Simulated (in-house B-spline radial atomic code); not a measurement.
# RPA and G0W0 on PBEsol: the radon ion Rn⁸⁺

Configuration [Xe] 4f14 5d10, mean-field start PBEsol. Computed with an all-electron radial atomic-structure program (B-spline basis): all electrons, scalar-relativistic (spin-free one-electron X2C), finite nucleus, each spin shell either full or empty, empty states to l = 9 with an (l + 1/2)⁻⁴ tail; G0W0 by contour deformation at full frequency.

Without the two-electron picture change, the correlation of inner shells comes somewhat too large for so heavy an element.

Command:
```bash
python run_gw.py task.json out
```
Settings (radii: box in bohr, nucleus in fm):
```
Z                        86
electrons                78
configuration            [Xe] 4f14 5d10
hamiltonian              x2c
method                   pbesol
lmax                     9
rms_radius               5.6915
spin_polarised           False
box_radius               7.7
intervals                65
```

Time taken, with all properties: 5 s on 1 thread of Arm Neoverse V1 (shared host).

Energies (hartree):

```
                                     term         value
                         mean-field total  -23541.14028
Hartree-Fock functional on these orbitals  -23541.44845
                      direct second order        -8.003
                    second-order exchange        1.9839
                         SOSEX correction        1.8896
```

Task: What is the RPA correlation energy, and what remains with SOSEX?

Result: RPA gives -7.1668 hartree (-2.5 eV per electron); RPA + SOSEX gives -5.2772, and the second-order doubles -6.019 hartree (no singles). SOSEX takes back 26 % of the RPA value.

Quasi-particle levels (eV):

```csv
level,occupied,mean field,Σx - vxc,Σc,QP weight,G0W0
5d,yes,-146.44,-10.71,?,?,?
6s,no,-111.66,9.67,-2.83,0.980,-104.82
```

G0W0 = mean field + (Σx - vxc) + Σc, with Σc (partial-wave tail included) taken at the quasi-particle energy. Only the outer levels were computed. Levels of low weight are left out.

Task: Where does G0W0 put 5d?

Result: At -157.58 eV, with Σc = -0.43 eV and a quasi-particle weight of 0.969. The tabulated removal energy is 154 ± 2.2 eV (NIST, tabulated theory); the calculation leaves out spin-orbit coupling, Breit and QED terms, and what these don't explain is the method's own error.
